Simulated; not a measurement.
Task: The copernicium ion Cn6+ is in [Rn] 5f14 6d(3/2: 4, 5/2: 2). Method: Dirac Kohn-Sham, BLYP, spin-unpolarised, spherical densities, finite nucleus; Fermi nuclear charge, rms radius of each element as measured or else 0.836 A^(1/3) + 0.57 fm; computed with a radial shooting solver on a logarithmic mesh with Libxc functionals. Sub-shells are occupied by j as written (lower j first in brackets). One electron is removed from 6d5/2, 6p3/2, 6d3/2, 5f7/2 in turn, with full relaxation. Which removal costs least, and what does each cost?

Result: 6d5/2 84.677 eV; 6d3/2 89.384 eV; 6p3/2 136.52 eV; 5f7/2 158.61 eV. The 6d5/2 electron leaves first.

Cost: 5 timed runs behind this took 0.29 to 0.3 s of wall time each (median 0.29 s), on one thread (processor not recorded).
